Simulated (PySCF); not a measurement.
A series of derivatives of [SiH3]O[SiH2]C1CCC1

Parent skeleton `[SiH3:1][O:2][SiH2:3][CH:4]1[CH2:5][CH2:6][CH2:7]1`; one hydrogen on atom 6 is replaced by X. Hydrogens on one atom are averaged.

PySCF calculation with GIAO PBE0/pcSseg-1 shieldings and coordinates at the GFN2-xTB level; non-relativistic Hamiltonian, no solvent, single conformer, averaged over atoms made equivalent by symmetry, fast rotation or ring inversion.

Chemical shifts δ = σref − σ; TMS for 29Si (σref 349.16) and 13C (σref 186.93) and 1H (σref 31.72); 17O (σref 336.08) vs H2O, all at this level.

Parent (X = H): Si1 -44.3, O2 4.8, Si3 -23.5, C4 20.2, C5/C7 21.4, C6 21.0, H(Si1) 5.12, H(Si3) 5.06, H(C4) 2.00 ppm. Effects are Δδ = δ(X) − δ(H), positive for deshielding.

(1) Give Δδ (ppm) for X = OCHO, OCH3, C2H5, CH2NH2, Cl.

(2) Which position responds most, and to which substituents?

Answers

(1) 
```tsv
X	SMILES	Si1	O2	Si3	C4	C5/C7	C6	H(Si1)	H(Si3)	H(C4)
OCHO	O=CO[C@H]1C[C@@H]([SiH2]O[SiH3])C1	+2.6	-8.5	-4.3	-7.0	+10.2	+43.5	+0.32	-0.04	-0.71
OCH3	CO[C@H]1C[C@@H]([SiH2]O[SiH3])C1	+0.2	+1.4	+2.4	-8.2	+9.7	+56.3	+0.02	-0.08	-0.38
C2H5	CC[C@H]1C[C@H]([SiH2]O[SiH3])C1	-0.2	+0.9	+0.0	-4.2	+6.6	+16.1	+0.02	-0.01	-0.20
CH2NH2	NC[C@H]1C[C@H]([SiH2]O[SiH3])C1	+0.5	+1.0	-0.3	-5.3	+3.6	+19.2	+0.00	-0.03	-0.19
Cl	[SiH3]O[SiH2][C@H]1C[C@@H](Cl)C1	+2.8	-7.9	-5.9	-3.8	+15.1	+35.5	+0.31	-0.10	-0.68
```

(2) C6: from +16.1 ppm with C2H5 to +56.3 ppm with OCH3.

Unscaled 17O shifts of doubly bonded oxygen tend to come out too high, by tens of ppm or more. Experimental scales use liquid or dissolved standards, which lie at an offset from isolated H2O (liquid H2O: subtract about 36 ppm).

Run times: 6 timed runs behind this (PBE0/pcSseg-1 NMR shielding; inputs of 19 to 25 atoms) needed 37 s to 1.7 min of wall time each (median 86 s), on one thread of various Arm Neoverse processors. The hosts were shared with other jobs, which can slow a run.
